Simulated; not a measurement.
Input:

Input:
```yaml
crystal:
  periodic: [false, false, false]
  atoms:
    - {symbol: Si, position_ang: [-0.00674366, -0.19492723, 0.00764285]}
    - {symbol: Cl, position_ang: [2.30743074, 0.06672930, 0.07200120]}
    - {symbol: Cl, position_ang: [-2.29751271, 0.21995399, -0.08324168]}
    - {symbol: H, position_ang: [-0.07602845, -1.02381537, 1.24471350]}
    - {symbol: H, position_ang: [0.00183316, -1.12081928, -1.16062514]}
basis:
  gaussian:
    orbitals: def2-TZVPD
hamiltonian:
  xc: {name: PBE0}
total_charge: -1
magnetization: {spin_polarized: true, initial_magnetization: 1}
output: {forces: true}
```

Question: Predict the final energy.

Answer: -1210.81689 Eh (PBE0/def2-TZVPD). The basis has 153 functions.
